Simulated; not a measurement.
Species: the thorium ion Th36+. Configuration: [Kr] 4d10 4f8. All-electron calculation, non-relativistic Kohn-Sham, TPSS, spin-polarised, spherical densities, point nucleus; open shells are filled with parallel spins first (spin-orbit coupling, left out, can overturn this in heavy ions); meta-GGA in the generalised Kohn-Sham scheme; relativity is left out, which matters for an element this heavy. Program: a radial shooting solver on a logarithmic mesh with Libxc functionals.

X-ray form factor f0, the Fourier transform of the density (f0(0) = 54):

| sin(theta)/lambda (1/angstrom) | f0 (electrons) |
|---|---|
| 0.05 | 53.925 |
| 0.1 | 53.699 |
| 0.15 | 53.327 |
| 0.2 | 52.812 |
| 0.25 | 52.161 |
| 0.3 | 51.381 |
| 0.4 | 49.471 |
| 0.5 | 47.170 |
| 0.6 | 44.573 |
| 0.8 | 38.901 |
| 1 | 33.219 |
| 1.25 | 26.951 |
| 1.5 | 22.093 |
| 2 | 16.283 |

The calculation behind this took 0.18 s on one thread (processor not recorded).
